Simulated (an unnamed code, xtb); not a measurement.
## Isomers of C3H10GeSi in order of energy

9 gas-phase structures of C3H10GeSi, from a drawn sample of its isomers (lower ones may exist). Each was relaxed with GFN2-xTB; where two conformers were screened, the lower at r2SCAN-D4/def2-SVP is listed:

A. `C=[C](C)[GeH2][SiH3]`, a singlet
B. `[GeH3][SiH2]C1CC1`, a singlet
C. `[SiH3]C1[CH2][GeH2][CH2]1`, a singlet
D. `C=C[C@@H]([SiH3])[GeH3]`, a singlet
E. `[SiH3][GeH2][CH]1CC1`, a singlet
F. `[SiH3][GeH]1[CH2]C[CH2]1`, a singlet
G. `C=C[CH2][GeH2][SiH3]`, a singlet
H. `C=C[Si@H](C)[GeH3]`, a singlet
I. `C/C=C/[SiH2][GeH3]`, a singlet

Question: Make a reasoned guess at their ranking by r2SCAN-D4/def2-SVP single-point energy.

Answer: Calculated order at r2SCAN-D4/def2-SVP: H (0.0), I (4.3), F (4.6), G (8.3), A (8.4), B (9.2), C (11.0), E (12.3), D (13.2) kcal/mol. Less than 1 kcal/mol parts I and F; G and A; A and B; E and D, so the order within those pairs means little.

Energies above the lowest of each column, in kcal/mol; the last columns are at B3LYP/def2-SVP geometries and were run for some of them only (a dash: not run or not comparable):

| structure | GFN2-xTB | HF/STO-3G | r2SCAN-D4/def2-SVP | B3LYP/def2-SVP | CCSD(T)/def2-SVP + ΔMP2/def2-TZVPP |
| --- | --- | --- | --- | --- | --- |
| H | 13.1 | 11.2 | 0.0 | 0.0 | 0.0 |
| I | 2.6 | 16.8 | 4.3 | 3.3 | 6.2 |
| F | 0.7 | 0.0 | 4.6 | 7.6 | 6.6 |
| G | 4.3 | 23.4 | 8.3 | 7.7 | 9.3 |
| A | 3.8 | 20.8 | 8.4 | 7.9 | 9.0 |
| B | 0.6 | 13.4 | 9.2 | 11.5 | – |
| C | 9.1 | 9.3 | 11.0 | – | – |
| E | 0.0 | 16.8 | 12.3 | – | – |
| D | 11.9 | 29.9 | 13.2 | – | – |

CCSD(T)/def2-SVP + ΔMP2/def2-TZVPP puts H lowest of those it was run on; GFN2-xTB picks E, HF/STO-3G picks F. CCSD(T)/def2-SVP + ΔMP2/def2-TZVPP orders those it was run on as H (0.0), I (6.2), F (6.6), A (9.0), G (9.3) kcal/mol. Less than 1 kcal/mol parts I and F; A and G, so the order within those pairs means little. Flexible structures stand in one conformer each, not always the lowest. F keeps a small imaginary mode. Frequencies (GFN2-xTB) were run for A, F, G, H, I alone. The ΔMP2 step shifts differences by up to 3.2 kcal/mol, which makes them less sure. ΔMP2 is the change of the MP2 energy from the smaller to the larger basis.

Over these structures GFN2-xTB departs from r2SCAN-D4/def2-SVP by 4.3 kcal/mol on average once a common shift is removed. The r2SCAN-D4/def2-SVP energy: about 2.3 s on a shared host (unnamed code).

Hardware used for the timed runs behind this: 4 threads of Arm Neoverse V1. The machines were shared with other jobs. The unnamed code was a development build.
